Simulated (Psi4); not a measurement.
Someone meant to run B3LYP/def2-TZVP (Psi4) on CH3Li, charge -1, doublet, geometry from GFN2-xTB (such geometries of metal compounds can be far from the true shape) (a state made from the parent by changing its charge; the spin is typed, not shown lowest) (a gas-phase anion, which may not be bound at this level).

The Psi4 input:
```
memory 2 GB

molecule {
-1 2
Li   -1.20662055   -0.71723209   -1.05828569
C     0.29200003    0.17356889    0.25610326
H     0.88001435   -0.55142896    0.87715171
H    -0.10349501    0.89346180    1.01926889
H     1.09134210    0.76825007   -0.25818308
}

set {
  basis def2-tzvp
  reference uks
  max_iter df
}

energy('b3lyp')
print_variables()
```

What the program printed (banner, timings and long lists left out):

```
Error: option MAX_ITER is not contained in the list of available options.

Error: option MAX_ITER is not contained in the list of available options.

Did you mean? MAXITER

Did you mean? MAXITER

Traceback (most recent call last):
  File "psi4", line 375, in <module>
  File "<string>", line 26, in <module>

RuntimeError:
Fatal Error: MAX_ITER is not a valid option.
The most recent 5 function calls were:

psi::PsiException::PsiException(std::__cxx11::basic_string<char, std::char_traits<char>, std::allocator<char> >, char const*, int)

Printing out the relevant lines from the Psithon --> Python processed input file:
    H     1.09134210    0.76825007   -0.25818308
    """)
    core.IO.set_default_namespace("")
    core.set_global_option("BASIS", "def2-tzvp")
    core.set_global_option("REFERENCE", "uks")
--> core.set_global_option("MAX_ITER", "df")
    energy('b3lyp')
    print_variables()

!----------------------------------------------------------------------------------!
!                                                                                  !
! Fatal Error: MAX_ITER is not a valid option.                                     !
! The most recent 5 function calls were:                                           !
! psi::PsiException::PsiException(std::__cxx11::basic_string<char,                 !
!     std::char_traits<char>, std::allocator<char> >, char const*, int)            !
!                                                                                  !
!----------------------------------------------------------------------------------!
```

Problem. Diagnose this run.

Solution. An option was typed that Psi4 doesn't have. The program stops before any SCF cycle: `Fatal Error: MAX_ITER is not a valid option.`. Mend: drop it, or use the name from the manual with a value that fits.
```diff
   reference uks
-  max_iter df
 }
```
The mended run converges to -47.42643 Eh.
